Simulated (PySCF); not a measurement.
Molecule: trimethylphosphine selenide (SMILES CP(C)(C)=[Se]).

Geometry:
```csv
atom,x (Å),y (Å),z (Å)
C1,1.285,-0.981,-0.441
P2,0.146,0.062,0.527
C3,-0.057,1.567,-0.480
C4,-1.462,-0.789,0.404
Se5,0.771,0.430,2.497
H6,0.918,-1.137,-1.467
H7,1.392,-1.948,0.070
H8,2.269,-0.492,-0.464
H9,-0.784,2.223,0.020
H10,-0.401,1.332,-1.499
H11,0.908,2.091,-0.520
H12,-1.750,-0.964,-0.644
H13,-1.390,-1.745,0.940
H14,-2.220,-0.170,0.904
```

Geometry PBE0-D3(BJ)/def2-SVP throughout; GIAO in PySCF, gas phase, one conformer, non-relativistic; equivalent atoms averaged; basis pcSseg-1.

Q: How do the absolute shieldings σ depend on the functional? (ppm; last column core-seconds on 1 thread of an Arm Neoverse V1, shared host; the GGAs took longer than the global hybrids here, which isn't the general rule, and the cause wasn't traced)

A: 
| functional | kind | C1/C3/C4 | P2 | Se5 | H6/H7/H8/H9/H10/H11/H12/H13/H14 | core-s |
| --- | --- | --- | --- | --- | --- | --- |
| HF | Hartree–Fock | 168.4 | 334.8 | 2300.8 | 30.27 | 9.1 |
| LDA | LDA | 150.4 | 262.8 | 1957.0 | 29.17 | 21 |
| PBE | GGA | 151.8 | 280.3 | 2033.6 | 29.59 | 23 |
| BLYP | GGA | 146.8 | 257.3 | 1982.1 | 29.78 | 23 |
| BP86 | GGA | 151.4 | 276.0 | 2014.8 | 29.65 | 23 |
| OPBE | GGA | 159.5 | 315.5 | 2117.6 | 29.63 | 23 |
| KT2 | GGA | 155.6 | 315.1 | 2061.8 | 29.58 | 23 |
| KT3 | GGA | 156.2 | 316.6 | 2088.1 | 29.75 | 24 |
| B97-D | GGA | 151.7 | 282.1 | 2016.7 | 29.80 | 23 |
| B3LYP | global hybrid | 151.8 | 271.4 | 2043.6 | 29.85 | 19 |
| PBE0 | global hybrid | 157.7 | 296.7 | 2111.0 | 29.72 | 17 |
| mPW1PW91 | global hybrid | 156.9 | 293.4 | 2103.3 | 29.77 | 18 |

Q: Which nucleus moves most, in ppm?

A: Se5 (selenium bonded to P): from 1957.0 ppm with LDA to 2300.8 ppm with HF. The smallest spread is 1.10 ppm, at H6/H7/H8/H9/H10/H11/H12/H13/H14. Proton shifts span only some 12 ppm, so a few tenths of a ppm matter as much there as several ppm in carbon.

Relativistic effects, spin–orbit coupling among them, are left out; they matter for Se and for the light atoms bonded to it.
